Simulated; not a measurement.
## Ligand exchange: C4H10 + NaI → C3H7I + CH3Na

Species: C4H10 (butane) `CCCC`, singlet; NaI (Sodium Iodide), singlet; C3H7I `CCCI`, singlet; CH3Na `[CH3][Na]`, singlet. The partners trade CH3 for I: C–CH3 and Na–I bonds give way to C–I and Na–CH3.

Shapes, held fixed at every level: PBE0-D4/def2-TZVP. Flexible molecules stand in one conformer, not always the lowest. Programs: an electronic-structure code. Electronic energies: no zero-point or thermal term.

| level | kind | ΔE (kJ/mol) | less CCSD(T)/def2-TZVPP | core time (sum over the molecules) |
| --- | --- | --- | --- | --- |
| HF/def2-TZVPP | Hartree–Fock | +366.4 | +64.1 | – |
| PBE-D4/def2-TZVPP | GGA | +280.2 | -22.1 | 17 s |
| B3LYP-D4/def2-TZVPP | global hybrid | +294.6 | -7.7 | 27 s |
| PBE0-D4/def2-TZVPP | global hybrid | +307.8 | +5.5 | 17 s |
| wB97M-V/def2-TZVPP | range-separated hybrid | +306.9 | +4.6 | 61 s |
| MP2/def2-TZVPP | perturbation theory | +303.2 | +0.9 | – |
| CCSD(T)/def2-TZVPP | coupled cluster or CI | +302.3 | 0.0 | 6.1 min |

The highest level, CCSD(T)/def2-TZVPP, gives ΔE = +302.3 kJ/mol; the levels span +280.2 to +366.4. The column of differences is taken from that level and isn't an error. No measured value is set beside it here. For atoms past krypton def2 sets carry core potentials with scalar relativity. Correlated rows may include outer-core shells of I, Na, which these sets cover unevenly. Core time is wall time times threads, on shared x86 and Arm servers, and rough.

Run times: 24 timed runs behind this (inputs of 2 to 14 atoms) took 0.65 s to 3.1 min of wall time each (median 3 s), on 1 to 4 threads of various AMD EPYC and Arm Neoverse processors (where recorded), plus one NVIDIA H100 GPU for one of the runs. Some hosts and some GPUs were shared, so the times are rough. The program was a development build.
